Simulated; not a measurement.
All-electron atom: Cn in [Rn] 5f14 6d10 7s1 7p1 (a chosen configuration; the ground configuration is not known). Calculated with a radial shooting solver on a logarithmic mesh with Libxc functionals: scalar-relativistic Kohn-Sham, r2SCAN, spin-polarised, spherical densities, finite nucleus; open shells are filled with parallel spins first (spin-orbit coupling, left out, can overturn this in heavy ions); meta-GGA in the generalised Kohn-Sham scheme; Fermi nuclear charge, rms radius 6.07 fm (estimated from 0.836 A^(1/3) + 0.57 fm).

Normalised radial functions P(r) = r R(r), r in bohr:

```
   r/bohr * 5f down (the largest magnitude, 1.33, reaches the edge; | marks zero)
 0.001416                             *
 0.001661                             *
 0.001965                             *
 0.002306                             *
 0.002728                             *
 0.003201                             *
 0.003787                             *
  0.00448                             *
 0.005257                             *
 0.006219                             *
 0.007298                             *
 0.008633                             *
  0.01013                             *
  0.01198                             *
  0.01406                             *
  0.01664                             *
  0.01952                             *
  0.02309                             *
   0.0271                             *
  0.03206                             |*
  0.03792                             |*
   0.0445                             | *
  0.05264                             | *
  0.06178                             |   *
  0.07308                             |    *
  0.08576                             |      *
   0.1014                             |         *
    0.119                             |           *
   0.1408                             |              *
   0.1653                             |              *
   0.1955                             |              *
   0.2313                             |          *
   0.2714                             |    *
    0.321                          *  |
   0.3767                 *           |
   0.4457         *                   |
    0.523    *                        |
   0.6186  *                          |
    0.726    *                        |
   0.8588        *                    |
    1.008             *               |
    1.192                   *         |
    1.399                       *     |
    1.655                          *  |
    1.958                           * |
    2.297                            *|
    2.718                             *
    3.189                             *
    3.773                             *
    4.427                             *
    5.237                             *
    6.146                             *
     7.27                             *
    8.532                             *
    10.09                             *
    11.84                             *
    14.01                             *
```

5f down: eigenvalue -76.208 eV, 1 radial node at r = 0.301 bohr, <r> = 0.709 bohr, 90 % of the charge inside 1.07 bohr.

Timing: the run behind this took 0.31 s (wall time) on one thread (processor not recorded).
